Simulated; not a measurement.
**Nudged elastic band run: AlFH₁₀N₂OSi₂**

Input:

```yaml
crystal:
  periodic: [false, false, false]
  atoms:
    - { symbol: Al, position_ang: [-0.398428, 0.021796, 0.235129] }
    - { symbol: F, position_ang: [-0.781184, -0.9985, 1.509677] }
    - { symbol: O, position_ang: [1.246996, 0.017439, -0.322942] }
    - { symbol: Si, position_ang: [2.406247, -0.86713, -1.061386] }
    - { symbol: H, position_ang: [1.844287, -2.054385, -1.774871] }
    - { symbol: H, position_ang: [3.129078, -0.035043, -2.06997] }
    - { symbol: H, position_ang: [3.417797, -1.365692, -0.082203] }
    - { symbol: "N", position_ang: [-1.696474, 0.304421, -0.981964] }
    - { symbol: H, position_ang: [-2.595718, -0.149831, -0.887762] }
    - { symbol: H, position_ang: [-1.476384, 0.38431, -1.966314] }
    - { symbol: "N", position_ang: [-0.289663, 1.759335, 1.265517] }
    - { symbol: H, position_ang: [-1.027242, 2.334396, 0.855992] }
    - { symbol: Si, position_ang: [1.340141, 2.542833, 1.186897] }
    - { symbol: H, position_ang: [2.310387, 1.635423, 1.831598] }
    - { symbol: H, position_ang: [1.625121, 2.860099, -0.226684] }
    - { symbol: H, position_ang: [1.260111, 3.810817, 1.967599] }
    - { symbol: H, position_ang: [-0.570973, 1.545314, 2.222787] }
basis:
  gaussian: { orbitals: "6-31G*" }
hamiltonian:
  xc: pbe0
neb:
  order_check: false
  images: 7
  f_tol: 0.05
  max_iterations: 60
  final_atoms:
    - { symbol: Al, position_ang: [-0.36958069, 0.02381701, 0.25715796] }
    - { symbol: F, position_ang: [-0.73744631, -0.98024341, 1.54904086] }
    - { symbol: O, position_ang: [1.27786018, 0.03720938, -0.29656256] }
    - { symbol: Si, position_ang: [2.38482407, -0.87521726, -1.08285408] }
    - { symbol: H, position_ang: [1.74675846, -1.94690373, -1.90768534] }
    - { symbol: H, position_ang: [3.19554886, -0.02185999, -2.00251815] }
    - { symbol: H, position_ang: [3.32951246, -1.53543624, -0.13348645] }
    - { symbol: "N", position_ang: [-1.66970659, 0.26019433, -0.96937609] }
    - { symbol: H, position_ang: [-1.44390479, 0.31737018, -1.95435453] }
    - { symbol: H, position_ang: [-2.55617445, -0.21856421, -0.87062164] }
    - { symbol: "N", position_ang: [-0.2939601, 1.78154689, 1.25482474] }
    - { symbol: H, position_ang: [-1.02431311, 2.34445821, 0.81704309] }
    - { symbol: Si, position_ang: [1.33343653, 2.57360262, 1.20083116] }
    - { symbol: H, position_ang: [2.29560615, 1.67420284, 1.86839403] }
    - { symbol: H, position_ang: [1.64000184, 2.88105961, -0.21049665] }
    - { symbol: H, position_ang: [1.23275033, 3.84557874, 1.97269601] }
    - { symbol: H, position_ang: [-0.59711381, 1.58478704, 2.20906764] }
  initial_path:
    images:
      - { positions_ang: [[-0.398428, 0.021796, 0.235129], [-0.781184, -0.9985, 1.509677], [1.246996, 0.017439, -0.322942], [2.406247, -0.86713, -1.061386], [1.844287, -2.054385, -1.774871], [3.129078, -0.035043, -2.06997], [3.417797, -1.365692, -0.082203], [-1.696474, 0.304421, -0.981964], [-2.595718, -0.149831, -0.887762], [-1.476384, 0.38431, -1.966314], [-0.289663, 1.759335, 1.265517], [-1.027242, 2.334396, 0.855992], [1.340141, 2.542833, 1.186897], [2.310387, 1.635423, 1.831598], [1.625121, 2.860099, -0.226684], [1.260111, 3.810817, 1.967599], [-0.570973, 1.545314, 2.222787]] }
      - { positions_ang: [[-0.29862633, 0.01688626, 0.17190858], [-0.5949276, -0.75378735, 1.63770683], [1.32478166, 0.01529319, -0.46212485], [2.40718975, -0.99126486, -1.13129511], [1.75604528, -2.12360687, -1.81458599], [3.20415052, -0.27586036, -2.13257168], [3.32606524, -1.51324382, -0.10427493], [-1.68342159, 0.23217952, -0.98837681], [-2.52583142, -0.31255561, -0.89829361], [-1.57744022, 0.49797783, -1.88269289], [-0.2887825, 1.84036593, 1.12400243], [-1.07376311, 2.39423307, 0.77853842], [1.27277205, 2.6440671, 1.27783595], [2.2705182, 1.72793739, 1.83062373], [1.61160995, 3.15125455, 0.00532143], [1.09005528, 3.73497236, 2.17735595], [-0.47629616, 1.46075367, 2.11202255]] }
      - { positions_ang: [[-0.19882465, 0.01197652, 0.10868815], [-0.4086712, -0.50907471, 1.76573665], [1.40256733, 0.01314739, -0.60130771], [2.40813249, -1.11539972, -1.20120422], [1.66780356, -2.19282874, -1.85430097], [3.27922304, -0.51667773, -2.19517336], [3.23433349, -1.66079565, -0.12634687], [-1.67036917, 0.15993804, -0.99478961], [-2.45594485, -0.47528022, -0.90882522], [-1.67849643, 0.61164566, -1.79907178], [-0.287902, 1.92139686, 0.98248786], [-1.12028421, 2.45407014, 0.70108485], [1.20540309, 2.74530121, 1.3687749], [2.23064941, 1.82045178, 1.82964946], [1.59809889, 3.4424101, 0.23732686], [0.91999956, 3.65912773, 2.3871129], [-0.38161933, 1.37619334, 2.00125811]] }
      - { positions_ang: [[-0.09902298, 0.00706678, 0.04546773], [-0.22241481, -0.26436206, 1.89376648], [1.48035299, 0.01100158, -0.74049056], [2.40907524, -1.23953459, -1.27111334], [1.57956184, -2.26205061, -1.89401596], [3.35429556, -0.75749509, -2.25777504], [3.14260173, -1.80834747, -0.1484188], [-1.65731676, 0.08769656, -1.00120242], [-2.38605827, -0.63800484, -0.91935683], [-1.77955265, 0.72531349, -1.71545066], [-0.28702151, 2.0024278, 0.84097329], [-1.16680532, 2.51390722, 0.62363127], [1.13803414, 2.84653531, 1.45971385], [2.19078061, 1.91296617, 1.82867519], [1.58458784, 3.73356565, 0.46933228], [0.74994383, 3.58328309, 2.59686985], [-0.28694249, 1.291633, 1.89049366]] }
      - { positions_ang: [[0.0007787, 0.00215704, -0.01775269], [-0.03615841, -0.01964941, 2.02179631], [1.55813866, 0.00885578, -0.87967342], [2.41001798, -1.36366945, -1.34102245], [1.49132012, -2.33127248, -1.93373095], [3.42936808, -0.99831245, -2.32037671], [3.05086998, -1.95589929, -0.17049073], [-1.64426434, 0.01545508, -1.00761523], [-2.3161717, -0.80072945, -0.92988844], [-1.88060887, 0.83898132, -1.63182955], [-0.28614101, 2.08345873, 0.69945872], [-1.21332642, 2.57374429, 0.5461777], [1.07066518, 2.94776941, 1.5506528], [2.15091182, 2.00548056, 1.82770092], [1.57107679, 4.0247212, 0.70133771], [0.57988811, 3.50743845, 2.8066268], [-0.19226566, 1.20707267, 1.77972922]] }
      - { positions_ang: [[-0.09181115, 0.00757203, 0.05097497], [-0.21148038, -0.25979791, 1.90360745], [1.48806904, 0.01594418, -0.7338957], [2.4037195, -1.2415564, -1.27648036], [1.5551797, -2.23518029, -1.92721954], [3.37091328, -0.75419934, -2.24091207], [3.1205306, -1.85078353, -0.16123966], [-1.65062491, 0.07663989, -0.99805544], [-2.09810497, -0.52120454, -1.18600496], [-2.04950026, 0.57459494, -1.44152757], [-0.28809578, 2.00798077, 0.83830023], [-1.16607309, 2.51642277, 0.61389405], [1.13635802, 2.85422771, 1.46319739], [2.1870854, 1.92266113, 1.8378742], [1.58830805, 3.7388058, 0.47337912], [0.74310366, 3.59197352, 2.5981441], [-0.2934777, 1.30150126, 1.88706382]] }
      - { positions_ang: [[-0.184401, 0.01298703, 0.11970263], [-0.38680236, -0.49994641, 1.78541858], [1.41799942, 0.02303258, -0.58811799], [2.39742102, -1.11944335, -1.21193827], [1.61903929, -2.13908811, -1.92070814], [3.31245847, -0.51008622, -2.16144743], [3.19019122, -1.74566777, -0.15198859], [-1.65698547, 0.1378247, -0.98849566], [-1.88003825, -0.24167963, -1.44212149], [-2.21839166, 0.31020856, -1.2512256], [-0.29005056, 1.93250281, 0.97714173], [-1.11881976, 2.45910125, 0.68161039], [1.20205085, 2.76068602, 1.37574198], [2.22325898, 1.8398417, 1.84804747], [1.60553931, 3.4528904, 0.24542053], [0.90631922, 3.67650859, 2.38966141], [-0.39468973, 1.39592985, 1.99439843]] }
      - { positions_ang: [[-0.27699084, 0.01840202, 0.1884303], [-0.56212433, -0.74009491, 1.66722972], [1.3479298, 0.03012098, -0.44234027], [2.39112255, -0.9973303, -1.14739617], [1.68289887, -2.04299592, -1.91419674], [3.25400366, -0.26597311, -2.08198279], [3.25985184, -1.640552, -0.14273752], [-1.66334603, 0.19900951, -0.97893587], [-1.66197152, 0.03784527, -1.69823801], [-2.38728306, 0.04582217, -1.06092362], [-0.29200533, 1.85702485, 1.11598324], [-1.07156644, 2.40177973, 0.74932674], [1.26774369, 2.66714432, 1.28828657], [2.25943256, 1.75702227, 1.85822075], [1.62277058, 3.166975, 0.01746194], [1.06953477, 3.76104367, 2.18117871], [-0.49590177, 1.49035844, 2.10173303]] }
      - { positions_ang: [[-0.36958069, 0.02381701, 0.25715796], [-0.73744631, -0.98024341, 1.54904086], [1.27786018, 0.03720938, -0.29656256], [2.38482407, -0.87521726, -1.08285408], [1.74675846, -1.94690373, -1.90768534], [3.19554886, -0.02185999, -2.00251815], [3.32951246, -1.53543624, -0.13348645], [-1.66970659, 0.26019433, -0.96937609], [-1.44390479, 0.31737018, -1.95435453], [-2.55617445, -0.21856421, -0.87062164], [-0.2939601, 1.78154689, 1.25482474], [-1.02431311, 2.34445821, 0.81704309], [1.33343653, 2.57360262, 1.20083116], [2.29560615, 1.67420284, 1.86839403], [1.64000184, 2.88105961, -0.21049665], [1.23275033, 3.84557874, 1.97269601], [-0.59711381, 1.58478704, 2.20906764]] }
```

Launched with:

```bash
$ dft run input.yaml --threads 4 --pin off --max-ram 5120MiB --backend cpu --events-out ev --progress --plain --runs-dir out
```

Output, in part (warnings, iteration lines, the closing report on the highest movable image, with atoms numbered from 0):

```
NEB end point (image 0): max|allowed force component| = 1.243e-2 eV/Å (the criterion of neb.relax_end_points is 1.000e-2)
NEB end point (image 8): max|allowed force component| = 1.749e-2 eV/Å (the criterion of neb.relax_end_points is 1.000e-2)
NEB iter   1: max|band force component| = 7.627e1 eV/Å  barrier→ = 20.6364 eV  barrier← = 20.6359 eV  Δτ_max = 0.2000 Å  (240 SCF iters)
NEB iter   2: max|band force component| = 1.250e1 eV/Å  barrier→ = 3.9757 eV  barrier← = 3.9752 eV  Δτ_max = 0.2000 Å  (223 SCF iters)
NEB iter   3: max|band force component| = 7.376e0 eV/Å  barrier→ = 2.2844 eV  barrier← = 2.2838 eV  Δτ_max = 0.2000 Å  (205 SCF iters)
NEB iter   4: max|band force component| = 2.444e0 eV/Å  barrier→ = 0.9057 eV  barrier← = 0.9052 eV  Δτ_max = 0.2000 Å  (198 SCF iters)
NEB iter   5: max|band force component| = 9.320e-1 eV/Å  barrier→ = 0.5583 eV  barrier← = 0.5578 eV  Δτ_max = 0.2000 Å  (199 SCF iters)
NEB iter   6: max|band force component| = 9.387e-1 eV/Å  barrier→ = 0.3960 eV  barrier← = 0.3955 eV  Δτ_max = 0.0999 Å  (198 SCF iters)
NEB iter   7: max|band force component| = 5.723e-1 eV/Å  barrier→ = 0.3182 eV  barrier← = 0.3177 eV  Δτ_max = 0.2000 Å  (203 SCF iters)
NEB iter   8: max|band force component| = 7.277e-1 eV/Å  barrier→ = 0.2937 eV  barrier← = 0.2932 eV  Δτ_max = 0.2000 Å  (200 SCF iters)
NEB iter   9: max|band force component| = 7.939e-1 eV/Å  barrier→ = 0.2275 eV  barrier← = 0.2270 eV  Δτ_max = 0.0999 Å  (199 SCF iters)
NEB iter  10: max|band force component| = 6.356e-1 eV/Å  barrier→ = 0.2193 eV  barrier← = 0.2188 eV  Δτ_max = 0.1954 Å  (201 SCF iters)
NEB iter  11: max|band force component| = 6.295e-1 eV/Å  barrier→ = 0.2296 eV  barrier← = 0.2291 eV  Δτ_max = 0.2000 Å  (200 SCF iters)
NEB iter  12: max|band force component| = 5.811e-1 eV/Å  barrier→ = 0.2389 eV  barrier← = 0.2384 eV  Δτ_max = 0.2000 Å  (199 SCF iters)
NEB iter  13: max|band force component| = 6.014e-1 eV/Å  barrier→ = 0.2167 eV  barrier← = 0.2161 eV  Δτ_max = 0.0949 Å  (197 SCF iters)
NEB iter  14: max|band force component| = 3.293e-1 eV/Å  barrier→ = 0.1823 eV  barrier← = 0.1817 eV  CI = image 3  Δτ_max = 0.1002 Å  (200 SCF iters)
NEB iter  15: max|band force component| = 2.297e-1 eV/Å  barrier→ = 0.1874 eV  barrier← = 0.1869 eV  CI = image 3  Δτ_max = 0.0989 Å  (199 SCF iters)
NEB iter  16: max|band force component| = 2.202e-1 eV/Å  barrier→ = 0.1890 eV  barrier← = 0.1884 eV  CI = image 3  Δτ_max = 0.0990 Å  (201 SCF iters)
NEB iter  17: max|band force component| = 3.285e-1 eV/Å  barrier→ = 0.1854 eV  barrier← = 0.1849 eV  CI = image 3  Δτ_max = 0.0501 Å  (194 SCF iters)
NEB iter  18: max|band force component| = 2.553e-1 eV/Å  barrier→ = 0.1838 eV  barrier← = 0.1833 eV  CI = image 3  Δτ_max = 0.0498 Å  (202 SCF iters)
NEB iter  19: max|band force component| = 8.200e-2 eV/Å  barrier→ = 0.1828 eV  barrier← = 0.1822 eV  CI = image 3  Δτ_max = 0.0995 Å  (202 SCF iters)
NEB iter  20: max|band force component| = 1.295e-1 eV/Å  barrier→ = 0.1827 eV  barrier← = 0.1822 eV  CI = image 3  Δτ_max = 0.0234 Å  (197 SCF iters)
NEB iter  21: max|band force component| = 1.021e-1 eV/Å  barrier→ = 0.1824 eV  barrier← = 0.1819 eV  CI = image 3  Δτ_max = 0.0286 Å  (172 SCF iters)
NEB iter  22: max|band force component| = 5.706e-2 eV/Å  barrier→ = 0.1823 eV  barrier← = 0.1818 eV  CI = image 3  Δτ_max = 0.0226 Å  (182 SCF iters)
NEB iter  23: max|band force component| = 2.909e-2 eV/Å  barrier→ = 0.1822 eV  barrier← = 0.1817 eV  CI = image 3  Δτ_max = 0.0000 Å  (370 SCF iters)
Total energy: -30245.92379123 eV, -1111.5171979041 hartree
Atom 0 at    -0.411597    -0.012017     0.276843 Å, force    -0.008516     0.001056    -0.009395 eV/Å
Atom 1 at    -0.831243    -1.007193     1.560910 Å, force     0.000966    -0.000891     0.001172 eV/Å
Atom 2 at     1.290690    -0.103619    -0.083004 Å, force     0.000496     0.003990     0.007672 eV/Å
Atom 3 at     2.410562    -0.879591    -0.983838 Å, force     0.000951    -0.001312    -0.003616 eV/Å
Atom 4 at     1.810511    -1.952764    -1.834255 Å, force    -0.000408    -0.000285     0.000606 eV/Å
Atom 5 at     3.113638     0.076685    -1.892963 Å, force    -0.000359     0.000289    -0.000392 eV/Å
Atom 6 at     3.449523    -1.515721    -0.120061 Å, force    -0.000772    -0.001535    -0.000982 eV/Å
Atom 7 at    -1.599135     0.225037    -1.052059 Å, force     0.011593    -0.000726     0.010171 eV/Å
Atom 8 at    -1.989564    -0.542365    -1.581533 Å, force    -0.002957     0.004628    -0.001651 eV/Å
Atom 9 at    -2.152687     1.053683    -1.214052 Å, force    -0.001685    -0.004580    -0.003058 eV/Å
Atom 10 at    -0.314559     1.770450     1.215657 Å, force     0.001287    -0.001118    -0.001000 eV/Å
Atom 11 at    -1.031770     2.402698     0.861395 Å, force    -0.000820    -0.001400     0.000101 eV/Å
Atom 12 at     1.350778     2.495521     1.092370 Å, force    -0.003608    -0.001567     0.001815 eV/Å
Atom 13 at     2.279462     1.654259     1.870252 Å, force     0.001480     0.000536     0.000477 eV/Å
Atom 14 at     1.676133     2.672089    -0.336292 Å, force     0.000103     0.000993     0.001376 eV/Å
Atom 15 at     1.255660     3.838914     1.735785 Å, force     0.001459     0.001544    -0.002173 eV/Å
Atom 16 at    -0.562301     1.569536     2.185943 Å, force     0.000790     0.000377    -0.001122 eV/Å
Dipole moment:    -0.247623     1.009034     0.168215 e Å
```

The forces met the threshold. A vibrational analysis at the climbing image gives one clearly imaginary mode, 286i cm⁻¹: a first-order saddle point.

Final band:

```
image  path coordinate (Å)  energy (kJ/mol)
    0                 0.00              0.0
    1                 0.63              2.6
    2                 1.27             10.4
    3                 1.90             17.6
    4                 2.34             14.6
    5                 2.77              8.9
    6                 3.20              3.7
    7                 3.64              0.7
    8                 4.07              0.0
```

The run took 8.9 min on 4 threads of Arm Neoverse V2, on a shared host, peak memory 0.43 GiB.
